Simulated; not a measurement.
Cost and result up the ladder for CdMe(CN) (C2H3CdN) (7 atoms). The state is a singlet with charge 0. Geometry: PBE-D4/def2-SVP.

```xyz
7

Cd   -0.5690    0.0802    0.1735
C     1.4211   -0.2025   -0.4332
H     1.9673    0.7608   -0.4167
H     1.4498   -0.6117   -1.4619
H     1.9288   -0.9128    0.2480
C    -2.5421    0.3618    0.7752
N    -3.6559    0.5243    1.1151
```

The program on 4 threads of Arm Neoverse V2 on a shared host. Times are rough, and most runs start from the orbitals of an earlier one. CAM-B3LYP-D4/def2-TZVP serves as the yardstick here, not as an exact answer. Differences are given only for rows in sets of like size (and for xTB, whose basis is part of the method), since another set adds its own error. Binding counts from free atoms at the same level (Cd singlet, C triplet, H doublet, N quartet; other spins of the atoms weren't run), without zero-point energy or a counterpoise term.

In the def2 sets Cd takes a core potential; there is no spin–orbit coupling. LC-ωPBE has ω = 0.4 bohr⁻¹. Correlated methods freeze 3 core orbitals; core or outer-core shells of Cd are correlated, in sets that lack core-valence functions.

Correlated methods converge slowly with the basis.

| level | functions | wall time |
| --- | --- | --- |
| LDA (SPW92)/def2-TZVP | 151 | 0.55 s |
| PBE-D4/def2-SVP | 88 | 0.65 s |
| PBE0-D4/def2-SVP | 88 | 0.7 s |
| HF/def2-TZVP | 151 | 0.9 s |
| PBE-D4/def2-TZVP | 151 | 0.95 s |
| MP2/def2-TZVP | 151 | 1 s |
| LC-ωPBE/def2-TZVP | 151 | 1.2 s |
| BHLYP-D4/def2-TZVP | 151 | 1.3 s |
| PBE0-D4/def2-TZVP | 151 | 1.3 s |
| CAM-B3LYP-D4/def2-TZVP | 151 | 1.4 s |
| r2SCANh-D4/def2-TZVP | 151 | 2.3 s |
| r2SCAN-D4/def2-TZVP (with forces) | 151 | 2.5 s |
| B97M-V/def2-TZVP | 151 | 4.4 s |
| CCSD(T)/def2-TZVPP | 191 | 86 s |

Estimate what each level gives for the binding energy per atom (eV).


```tsv
level	binding energy per atom (eV)	difference from CAM-B3LYP-D4/def2-TZVP (eV)
LDA (SPW92)/def2-TZVP	4.31	0.56
PBE-D4/def2-SVP	3.88	–
PBE0-D4/def2-SVP	3.77	–
HF/def2-TZVP	2.56	-1.19
PBE-D4/def2-TZVP	3.86	0.11
MP2/def2-TZVP	3.74	-0.01
LC-ωPBE/def2-TZVP	3.78	0.03
BHLYP-D4/def2-TZVP	3.57	-0.18
PBE0-D4/def2-TZVP	3.75	0.00
CAM-B3LYP-D4/def2-TZVP	3.75	0.00
r2SCANh-D4/def2-TZVP	3.70	-0.05
r2SCAN-D4/def2-TZVP (with forces)	3.74	-0.01
B97M-V/def2-TZVP	3.70	-0.04
CCSD(T)/def2-TZVPP	3.64	-0.10
```
